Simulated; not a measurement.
Numerical settings for neutral mendelevium, [Rn] 5f13 7s2. Calculated with a radial shooting solver on a logarithmic mesh with Libxc functionals: scalar-relativistic Kohn-Sham, LDA (Slater exchange, Perdew-Wang correlation), spin-polarised, spherical densities, finite nucleus; open shells are filled with parallel spins first (spin-orbit coupling, left out, can overturn this in heavy ions); Fermi nuclear charge, rms radius 5.89 fm (estimated from 0.836 A^(1/3) + 0.57 fm). The defaults (mesh step 0.008 in ln r, mesh end at 40 bohr or more with all orbitals vanishing there, Anderson mixing 0.5 over 9 steps, residual threshold near 1e-9 with the energy settled to 1e-9 hartree or 1e-11 of itself, here a cap of 59 iterations) give E = -35591.425 hartree and 7s at -4.268 eV in 16 iterations. Run on one thread of a shared host, so times are rough (Arm Neoverse V1): 0.39 s of CPU time, 0.39 s wall, 16 iterations on 2440 mesh points. Changes against that run (0 stands for a change within the tolerance of the run):

setting,iterations,converged,E (mhartree),e(7s) (meV),CPU (s)
mesh step in ln r 0.005,16,yes,0,0,0.61
mesh step in ln r 0.2,4,no,diverged,-,0.01
mesh step in ln r 0.05,16,yes,+0.806,+0.00952,0.08
mesh end (bohr) 8,16,yes,+10.2,+408,0.36
mesh end (bohr) 12,16,yes,+0.151,+12.3,0.37
residual threshold 0.01,9,yes,+0.0179,+5.5,0.27
residual threshold 1e-05,12,yes,0,-0.0464,0.33
mixing 1,14,yes,0,0,0.36
"linear mixing, mixing 0.2",59,no,-0.00399,0,1.2
"linear mixing, mixing 0.5",55,yes,0,0,1.1
mixing history 20,20,yes,0,0,0.46
iteration cap 2,2,no,-1.96e+03,-4.06e+03,0.08

Settings that end as converged yet miss the energy by more than 1 mhartree: mesh end (bohr) 8 (+0.0102 hartree). A mesh that ends early acts as a hard wall.
